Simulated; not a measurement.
Reactions of `F[CH2][GeH2][SH]`.

Program: an electronic-structure code. Geometries: PBE0-D4/def2-TZVP. ΔE: electronic, gas phase. CCSD(T)/CBS is the MP2 limit (def2-TZVPP, def2-QZVPP) plus CCSD(T) − MP2 in def2-TZVPP, frozen cores. This one scheme is used for every species. DFT in def2-TZVPP. B3LYP here is the variant with VWN-RPA as its local correlation; programs differ in this. For Ge outer-core shells are correlated without core-valence functions, which leaves a few kJ/mol of doubt a bond. Scalar relativity is left out up to krypton. Each species was taken in one conformer, which may not be the lowest.

```csv
reaction,CCSD(T)/CBS(def2) (eV)
`F[CH2][GeH2][SH]` + `O[SiH3]` → `[SiH3][O][GeH2][SH]` + `CF`,?
`F[CH2][GeH2][SH]` + H₂ → `F[CH2][GeH3]` + H₂S,0.30
`F[CH2][GeH2][SH]` → `[GeH2]` + `FCS`,2.39
`F[CH2][GeH2][SH]` + H₂S → `[SH][GeH2][SH]` + `CF`,-0.76
```

(1) Fill in the missing values. (Best estimate.)

Largest T1 diagnostic: 0.012, for `[GeH2]`.

## Answers

(1) The calculation gave: `F[CH2][GeH2][SH]` + `O[SiH3]` → `[SiH3][O][GeH2][SH]` + `CF`: -0.78 eV.

Wall-clock times of runs on species here (2 to 10 atoms): PBE0-D4/def2-TZVPP single point (10 runs), 0.05 to 4.1 s each; PBE0-D4/def2-TZVP vibrational analysis (8 runs), 0.15 to 85 s each. They ran on 2 to 4 threads of Arm Neoverse V1 or Arm Neoverse V2 (where recorded). Some hosts were shared, so the times are rough. The program was a development build.
